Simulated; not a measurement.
Ideal-gas functions of ClGeH₃OSi (`Cl[SiH]1[O][GeH2]1`) at 298.15 K and 1 bar, from a frequency run at PBE0-D4/def2-TZVP.

Molar mass 155.17 g/mol, point group C1 (symmetry number 1), electronic degeneracy 1, moments of inertia 62.059, 383.114, 407.786 u Å². Harmonic wavenumbers (cm⁻¹, unscaled): 120, 223, 366, 406, 444, 567, 585, 645, 721, 813, 866, 948, 2148, 2166, 2253.

Use S(trans) = R[1.5 ln M + 2.5 ln T − 1.1517]; rotational temperatures θ = 24.2544 K / I; S(rot) = R[ln(√π/σ · √(T³/θAθBθC)) + 1.5]; for each mode x = 1.438777 ν̃/T, S = R[x/(eˣ − 1) − ln(1 − e⁻ˣ)] and H = RT x/(eˣ − 1); 1 cm⁻¹ = 0.0119627 kJ/mol; R = 8.31446 J/(mol·K).

Problem. By hand: the entropy, in J/(mol·K).

Solution. Translation 171.8. Rotation: θ = 0.3908, 0.0633, 0.0595 K, giving 115.4. Vibration, mode by mode: 12.97, 8.09, 4.59, 3.94, 3.41, 2.13, 1.99, 1.58, 1.18, 0.82, 0.67, 0.48, 0.00, 0.00, 0.00, in all 41.9. Electronic 0.0. Sum 329.1 J/(mol·K).

Problem. By hand: H − E and G − E in kJ/mol, counted from the electronic energy.

Solution. Zero-point energy ½ × 13271 × 0.0119627 = 79.4; thermal vibration 7.6; translation, rotation and pV give 4 RT = 9.9. H − E = 96.9 kJ/mol, and G − E = 96.9 − 298.15 × 329.1/1000 = -1.2 kJ/mol.

Vibration gives 13 % of the entropy, 13.0 J/(mol·K) of it from the mode under 150 cm⁻¹: soft modes count most, and the harmonic formula is weakest for them. The sum counts one conformer and one mirror image; others add a mixing term.

Wall times of runs on this molecule (7 atoms): PBE0-D4/def2-TZVP relaxation, 19 s; PBE0-D4/def2-TZVP vibrational analysis, 85 s. They ran on 2 threads of Intel Xeon Platinum 8581C. The hosts were shared, so the times are rough. The program was a development build.
